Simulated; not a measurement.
Calculated with an electronic-structure code (gas phase, PBE0-D4/def2-TZVP geometries, no zero-point term in ΔE). CCSD(T)/CBS is the MP2 limit (def2-TZVPP, def2-QZVPP) plus CCSD(T) − MP2 in def2-TZVPP, frozen cores. This one scheme is used for every species. Functionals use def2-TZVPP. B3LYP here is the variant with VWN-RPA as its local correlation; programs differ in this. One conformer a species, not always the lowest.

Consider the silylene formation by 1,1-elimination: `O[SiH2]C[SiH2]Cl` → `C[SiH2]Cl` + `O[SiH]`.

```csv
level,ΔE (eV),difference from CCSD(T)/CBS
PBE-D4,1.92,-0.08
r2SCAN-D4,2.14,0.14
PBE0-D4,2.08,0.08
B3LYP-D4,1.90,-0.10
ωB97X-V,2.07,0.07
ωB97M-V,1.93,-0.07
B2PLYP,1.88,-0.12
PBE,1.81,-0.19
r2SCAN,2.10,0.10
PBE0,1.98,-0.02
B3LYP,1.72,-0.28
HF/def2-TZVPP,1.87,-0.13
MP2/def2-TZVPP,2.12,0.12
SCS-MP2/def2-TZVPP,2.00,0.00
CCSD/def2-TZVPP,1.92,-0.08
CCSD(T)/def2-TZVPP,1.94,-0.06
HF/def2-QZVPP,1.87,-0.13
MP2/def2-QZVPP,2.16,0.16
SCS-MP2/def2-QZVPP,2.04,0.04
HF/CBS(def2),1.87,-0.13
MP2/CBS(def2),2.18,0.18
CCSD/CBS(def2),1.98,-0.02
CCSD(T)/CBS,2.00,0
```

Largest T1 diagnostic among the species: 0.016.

From PBE to PBE0 (25 % exact exchange), in def2-TZVPP and without D4, ΔE moves by +0.17 eV. In def2-TZVPP, CCSD(T) changes the Hartree–Fock value by +0.07 eV (the triples alone add +0.02 eV) and MP2 changes it by +0.25 eV.

CCSD(T)/CBS has its own doubt, a few kJ/mol and more with outer-core shells, so smaller differences from it don't rank the levels.

Wall-clock times of runs on species here (4 to 12 atoms): PBE-D4/def2-TZVPP single point (3 runs), 0.4 to 3.4 s each; B97M-V/def2-TZVPP single point (2 runs), 1.1 to 9.5 s each; wB97M-V/def2-TZVPP single point (3 runs), 1.2 to 17 s each; PBE0-D4/def2-TZVP vibrational analysis (2 runs), 6 to 74 s each. They ran on 2 to 4 threads of Arm Neoverse V2 (where recorded). Some hosts were shared with other jobs. The program was a development build.
